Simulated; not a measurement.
Results of a calculation; reference values are marked as such.
The uranium ion U75+, configuration [Ne] 3s2 3p4.5 4f0.5 (fractional occupations, a model configuration).

Code: a radial shooting solver on a logarithmic mesh with Libxc functionals. Model: Dirac Kohn-Sham, PBEsol, spin-unpolarised, spherical densities, finite nucleus; open shells fill j = l - 1/2 first; Fermi nuclear charge, rms radius 5.8571 fm.

Energy parts (eV):
| part | energy |
|---|---|
| total | -569381.30 |
| kinetic | 731750.19 |
| electron-nucleus | -1345122.65 |
| Hartree | 50160.81 |
| exchange-correlation | -6169.66 |

Orbitals (lengths in bohr, moments of r in powers of bohr; <r^-3> diverges for s and p1/2):
[
 {"orbital": "1s1/2", "occ.": "2", "eigenvalue (eV)": "-122360.6", "<r^-3>": "-", "<r^4>": "1.962e-07", "<1/r>": "122.4", "small-component weight": "1.27e-01"},
 {"orbital": "2s1/2", "occ.": "2", "eigenvalue (eV)": "-28114.81", "<r^-3>": "-", "<r^4>": "0.00002549", "<1/r>": "31.25", "small-component weight": "3.05e-02"},
 {"orbital": "2p1/2", "occ.": "2", "eigenvalue (eV)": "-27442.79", "<r^-3>": "-", "<r^4>": "0.00001447", "<1/r>": "31.17", "small-component weight": "3.05e-02"},
 {"orbital": "2p3/2", "occ.": "4", "eigenvalue (eV)": "-23547.84", "<r^-3>": "36110", "<r^4>": "0.00002682", "<1/r>": "23.01", "small-component weight": "2.60e-02"},
 {"orbital": "3s1/2", "occ.": "2", "eigenvalue (eV)": "-11129.99", "<r^-3>": "-", "<r^4>": "0.0007222", "<1/r>": "12.19", "small-component weight": "1.18e-02"},
 {"orbital": "3p1/2", "occ.": "2", "eigenvalue (eV)": "-10876.01", "<r^-3>": "-", "<r^4>": "0.0005898", "<1/r>": "12.11", "small-component weight": "1.18e-02"},
 {"orbital": "3p3/2", "occ.": "2.5", "eigenvalue (eV)": "-9832.733", "<r^-3>": "10570", "<r^4>": "0.0008830", "<1/r>": "9.869", "small-component weight": "1.05e-02"},
 {"orbital": "4f5/2", "occ.": "0.5", "eigenvalue (eV)": "-4993.129", "<r^-3>": "198.9", "<r^4>": "0.004896", "<1/r>": "5.007", "small-component weight": "5.15e-03"},
 {"orbital": "4f7/2", "occ.": "0", "eigenvalue (eV)": "-4955.706", "<r^-3>": "186.3", "<r^4>": "0.005098", "<1/r>": "4.931", "small-component weight": "5.10e-03"}
]

The highest occupied level is 4f5/2 at -4993.1 eV. Summed over all electrons, <r^2> = 0.2000 bohr^2, which gives a Langevin (diamagnetic) susceptibility term of -0.158 x 10^-6 cm^3/mol. The density falls to 0.001 e/bohr^3 at r = 0.58 bohr.

The run behind this needed 0.09 s (wall time) on one thread (processor not recorded).
